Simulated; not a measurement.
Pulling on the Al1–F4 bond in AlFH2 (SMILES [F][AlH2]) (multiplicity 1 held, fragments rigid). Energies count from the point at 1.655 Å.
Geometry at that point (charge 0, multiplicity 1):
```xyz
4

Al    -0.247    -0.479     0.158
H      0.471    -1.312     1.279
H     -1.589    -0.859    -0.560
F      0.481     0.933    -0.309
```

R- and RO- levels are restricted; in cc, def2 and unpolarised 6-31G sets they are followed outwards from rest. Unrestricted levels (U-) break spin symmetry where that is lower. Levels need not reach the same state.

Frozen-core correlation.

Programs: an electronic-structure code with Gaussian orbitals. Values without a source in brackets are computed.

**Question.** One of these levels gives 188.33 kcal/mol for the energy at R = 5.297 Å. Name it.
(A) U-MP2/cc-pV(D+d)Z
(B) R-CCSD(T)/cc-pV(D+d)Z
(C) R-HF/cc-pV(D+d)Z
(D) R-MP2/cc-pV(D+d)Z

**Answer.** D, R-MP2/cc-pV(D+d)Z. The others give 214.36 (R-HF/cc-pV(D+d)Z), 153.55 (U-MP2/cc-pV(D+d)Z), -121.50 (R-CCSD(T)/cc-pV(D+d)Z). The negative R-CCSD(T) value is a failure of the method, not the bond's true energy: on a closed-shell reference this far out (T1 = 0.27) the perturbative triples correction blows up and the curve turns over.

Doubts at one or more of the structures used: a restricted determinant that unrestricted orbitals would lower (R-HF/cc-pV(D+d)Z, R-MP2/cc-pV(D+d)Z, R-CCSD(T)/cc-pV(D+d)Z); a spin-contaminated determinant (U-MP2/cc-pV(D+d)Z); other coupled-cluster roots lie near (R-CCSD(T)/cc-pV(D+d)Z); T1 above 0.05 (R-CCSD(T)/cc-pV(D+d)Z).
